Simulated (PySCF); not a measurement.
Bonds: Zr1-N2, Zr1-F12, Zr1-N13, Zr1-F23, Zr1-F24, Zr1-F25, N2-C3, N2-C4, N13-C14, N13-C15. N2 carries H5; C3 carries H6, H7, H8; C4 carries H9, H10, H11; N13 carries H16; C14 carries H17, H18, H19; C15 carries H20, H21, H22.

One computed conformer, scalar relativity only through the core potential, in vacuum, one averaged value for each set of equivalent atoms. PBE0-D3(BJ)/def2-SVP geometry; shielding tensors at KT2/pcSseg-1 (def2-TZVP on Zr) (GIAO); PySCF 2.14.0 with density-fitted response routines.

Shifts are taken against calculated references (same method and geometry level): $^{13}$C and $^{1}$H against TMS; $^{15}$N vs NH3; $^{19}$F vs CFCl3.

```csv
atoms,nucleus,count,δ (ppm)
F24/F25,$^{19}$F,2,123.7
N2/N13,$^{15}$N,2,62.4
C3/C4/C14/C15,$^{13}$C,4,40.9
F12/F23,$^{19}$F,2,?
H5/H16,$^{1}$H,2,0.55
H6/H7/H8/H9/H10/H11/H17/H18/H19/H20/H21/H22,$^{1}$H,12,?
```

**Question.** Estimate the values marked ?.

**Answer.** 
- H6/H7/H8/H9/H10/H11/H17/H18/H19/H20/H21/H22: 2.67 ppm, hydrogen on a carbon bonded to N
- F12/F23: 126.0 ppm, fluorine bonded to Zr

Zr is described by an effective core potential, so it has no shielding of its own here; spin–orbit effects on the atoms bonded to it, which can be large, are absent, and the values of these neighbours are rough. Exchangeable OH/NH protons stand at their gas-phase positions; hydrogen bonding in a real sample shifts them, mostly to higher δ. Shifts are as computed, not scaled to solution data. Of 1328 compounds with measured shifts, 309 miss one by over three times the rms of a fit or turn the order of signals round; such compounds aren't used in these exercises. Signals without a measured value on file couldn't be tested in this way. Unscaled 19F shifts against computed CFCl3 carry errors that often reach 10 to 50 ppm. Experimental scales use liquid or dissolved standards, which lie at an offset from isolated NH3 (liquid NH3: subtract about 20 ppm).

The KT2/pcSseg-1 Zr:def2-TZVP NMR shielding run behind this (25 atoms in its input) needed 2.5 min (wall time) on 2 threads of AMD EPYC, with a peak memory of 2.2 GiB. The host was shared with other jobs, which can slow a run.
